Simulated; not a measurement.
Start from `C=C(C)SC=N` and change one atom or group to get `C=C(C)S[SiH3]`.

PBE0-D4/def2-TZVP geometries, multiplicity 1. Each molecule was computed in one conformer, which needn't be the lowest.

| property | `C=C(C)SC=N` |
| --- | --- |
| HOMO energy (B3LYP/def2-TZVPP) / eV | -6.71 |
| size of the dipole moment (PBE/def2-TZVPP) / D | 2.52 |
| HOMO–LUMO gap (PBE/def2-TZVPP) / eV | 4.21 |
| LUMO energy (PBE0/def2-TZVPP) / eV | -0.63 |
| LUMO energy (ωB97M-V/def2-TZVPP) / eV | 1.49 |
| HOMO–LUMO gap (PBE0/def2-TZVPP) / eV | 6.29 |

(1) Give the same properties after the change, and the shifts. (Estimate.)

Results:

(1) The program gave:
| property | `C=C(C)S[SiH3]` | shift |
| --- | --- | --- |
| HOMO energy (B3LYP/def2-TZVPP) / eV | -6.81 | -0.10 |
| size of the dipole moment (PBE/def2-TZVPP) / D | 1.36 | -1.16 |
| HOMO–LUMO gap (PBE/def2-TZVPP) / eV | 4.47 | 0.26 |
| LUMO energy (PBE0/def2-TZVPP) / eV | -0.40 | 0.23 |
| LUMO energy (ωB97M-V/def2-TZVPP) / eV | 1.60 | 0.11 |
| HOMO–LUMO gap (PBE0/def2-TZVPP) / eV | 6.64 | 0.35 |

With PBE0 the HOMO falls by 0.12 eV and the LUMO rises by 0.23 eV, so the gap widens by about 0.35 eV. PBE moves the HOMO by -0.02 eV and ωB97M-V by -0.19 eV. Dipoles are sizes alone; their direction can turn.

B3LYP here is the variant with VWN-RPA as its local correlation; programs differ in this.

Positive LUMOs are unbound, so they and the gaps depend on the basis.

Wall-clock times of runs on species here (13 atoms): PBE0-D4/def2-TZVPP single point (2 runs), 4 to 4.5 s each; wB97M-V/def2-TZVPP single point (2 runs), 14 to 17 s each; PBE0-D4/def2-TZVP relaxation (2 runs), 57 s to 1.7 min each. They ran on 4 threads of Arm Neoverse V1. The hosts were shared with other jobs. The program was a development build.
